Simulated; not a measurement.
Ac40+, 49 electrons, occupied as [Kr] 4d10 4f3. All-electron calculation, Dirac Kohn-Sham, exchange-only PBE, spin-unpolarised, spherical densities, finite nucleus; open shells fill j = l - 1/2 first; Fermi nuclear charge, rms radius 5.6697 fm. Program: a radial shooting solver on a logarithmic mesh with Libxc functionals.

X-ray form factor f0, the Fourier transform of the density (f0(0) = 49):

sin(theta)/lambda (1/angstrom)  f0 (electrons)
0.05                                    48.941
0.1                                     48.766
0.15                                    48.476
0.2                                     48.074
0.25                                    47.565
0.3                                     46.954
0.4                                     45.453
0.5                                     43.633
0.6                                     41.564
0.8                                     36.981
1                                       32.283
1.25                                    26.936
1.5                                     22.623
2                                       17.153

The calculation behind this needed 0.1 s of wall time on one thread (processor not recorded).
